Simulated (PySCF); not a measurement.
# Bk⁶⁴⁺: ionisation energy

Bk⁶⁴⁺ [Ar] 3d10 4s2 4p3 [4p1/2^2 4p3/2^1, M_J = 3/2] → Bk⁶⁵⁺ [Ar] 3d10 4s2 4p2 [4p1/2^2, M_J = 0], as a difference of total energies. Computed with PySCF 2.14 in an even-tempered Gaussian basis (15 s from 12 bohr⁻², ratio 2.8; 14 p from 16 bohr⁻², ratio 2.8; 8 d from 28 bohr⁻², ratio 2.8; 4 f from 65 bohr⁻², ratio 3), with the two-component X2C-1e Hamiltonian. Correlated levels: [Ne] frozen; the 76 highest virtual spinors dropped. "Screened" scales the spin-orbit matrix elements by Boettger's factors to mimic the two-electron term; Breit and QED terms are absent.

```json
{"method": "GHF (spin-free)", "ionisation energy (eV)": "4559.5"}
{"method": "GMP2 (spin-free)", "ionisation energy (eV)": "4560.4"}
{"method": "GHF (screened spin-orbit)", "ionisation energy (eV)": "4438.1"}
{"method": "GMP2 (screened spin-orbit)", "ionisation energy (eV)": "4439.1"}
```

Breit and QED terms and the two-electron picture change are absent.

The spin-free rows relax to the high-spin LS determinant and lack the spin-orbit shift.

The labels give the starting determinants; with spin-orbit coupling the two ends relaxed to ⟨J²⟩ = 3.75, ⟨L²⟩ = 2.78, ⟨S²⟩ = 1.61 and ⟨J²⟩ = 0.00, ⟨L²⟩ = 1.47, ⟨S²⟩ = 1.47.

For comparison: 4445 ± 24 eV (theoretical estimate listed by NIST; NIST Atomic Spectra Database, ionization energies).
